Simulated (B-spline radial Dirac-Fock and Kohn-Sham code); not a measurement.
## Diagram lines of Ac³⁶⁺

System: the Ac³⁶⁺ ion, 1s2 2s2 2p6 3s2 3p6 3d10 4s2 4p6 4d10 4f7.

Model: Dirac-Fock (average of configuration) total-energy differences with a finite nucleus, the Breit interaction including its frequency dependence, and self-energy and vacuum-polarisation corrections. Program: a radial atomic solver. A line energy is the difference of two single-hole energies; the list is a selection of electric-dipole transitions between resolved j subshells. Correlation and solid-state effects are left out.

| line | energy (keV) | wavelength (Å) |
| --- | --- | --- |
| K-N3 | 105.983 | 0.11699 |
| K-N2 | 105.771 | 0.11722 |
| K-M3 | 102.869 | 0.12053 |
| K-M2 | 102.122 | 0.12141 |
| K-L3 | 90.891 | 0.13641 |
| K-L2 | 87.678 | 0.14141 |
| L1-N3 | 19.073 | 0.65004 |
| L1-N2 | 18.861 | 0.65735 |
| L2-N4 | 18.554 | 0.66823 |
| L2-N1 | 17.938 | 0.69120 |
| L1-M3 | 15.959 | 0.77689 |
| L2-M4 | 15.734 | 0.78799 |
| L3-N5 | 15.382 | 0.80603 |
| L3-N4 | 15.341 | 0.80819 |
| L1-M2 | 15.212 | 0.81503 |
| L3-N1 | 14.725 | 0.84203 |
| L2-M1 | 14.099 | 0.87936 |
| L3-M5 | 12.673 | 0.97832 |
| L3-M4 | 12.521 | 0.99019 |
| L3-M1 | 10.886 | 1.1389 |

Values without a named source are computed, but for edge energies of neutral atoms, which are taken from tables.
